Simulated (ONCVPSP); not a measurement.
# Cutoff test, Ra, ONCV

```
Element                 : radium
Generator               : ONCVPSP 4.0.1
Type                    : optimised norm-conserving Vanderbilt (ONCV)
Functional              : PBE
Relativity              : scalar-relativistic
Frozen core             : [Xe] 4f14 5d10
Valence charge          : 10
Reference configuration : 6s2 6p6 7s1.75 (charge +0.25)
Partial waves           : 6s+7s: rc 3.20 bohr, ncon 4, nbas 8, qcut 3.5 1/bohr, 2 projectors; 6p: rc 2.90 bohr, ncon 3, nbas 6, qcut 4.4 1/bohr, 3 projectors, debl 3.5 Ha; d scattering state at 0.27 Ha: rc 2.90 bohr, ncon 4, nbas 7, qcut 3.6 1/bohr, 2 projectors, debl 3.9 Ha; f scattering state at 0.15 Ha: rc 3.50 bohr, ncon 4, nbas 8, qcut 3.3 1/bohr, 2 projectors, debl 2.3 Ha
Local potential         : polynomial inside 2.10 bohr (lpopt 5, dvloc0 2 Ha)
Core correction         : Teter function, fcfact 5.25, rcfact 1.55
```

In the d channel the program set the typed energies aside and used 0.050, 3.950 Ha.

**Question.** For each optimised wave give the share of its norm inside rc, the residual kinetic energy above qcut (Ha) and the cutoffs (Ha) for errors of 10, 1, 0.1 and 0.01 mHa per electron.

**Answer.**

| wave | norm inside rc | residual KE | 10 mHa | 1 mHa | 0.1 mHa | 0.01 mHa |
| --- | --- | --- | --- | --- | --- | --- |
| 6s | 0.989 | 3.5e-06 | 1.7 | 2.5 | 4.2 | 5.6 |
| 7s | 0.163 | 2.5e-05 | 1.4 | 3.0 | 5.2 | 9.3 |
| 6p | 0.875 | 1.5e-06 | 2.5 | 4.1 | 6.8 | 8.6 |
| p projector 2 | 0.186 | 1.6e-05 | 6.6 | 8.2 | 9.2 | 12.1 |
| p projector 3 | 0.136 | 4.7e-02 | 13.7 | 24.4 | 38.1 | 76.5 |
| d projector 1 | 0.102 | 7.8e-06 | 1.8 | 2.9 | 3.8 | 5.9 |
| d projector 2 | 0.143 | 1.0e-02 | 6.6 | 19.4 | 27.0 | 31.3 |
| f projector 1 | 0.333 | 7.7e-03 | 5.4 | 18.3 | 22.8 | 30.1 |
| f projector 2 | 0.201 | 4.6e-01 | 27.6 | 32.2 | 46.7 | 75.1 |

The occupied waves need 4.1 Ha and 6.8 Ha for 1 and 0.1 mHa. The cutoffs count occupied waves only; projector 2 of the f channel, the hardest unoccupied one, needs 32 Ha at the loose tolerance.

Time and hardware: the ONCVPSP run behind this took 6 s of wall time on one thread (processor not recorded).
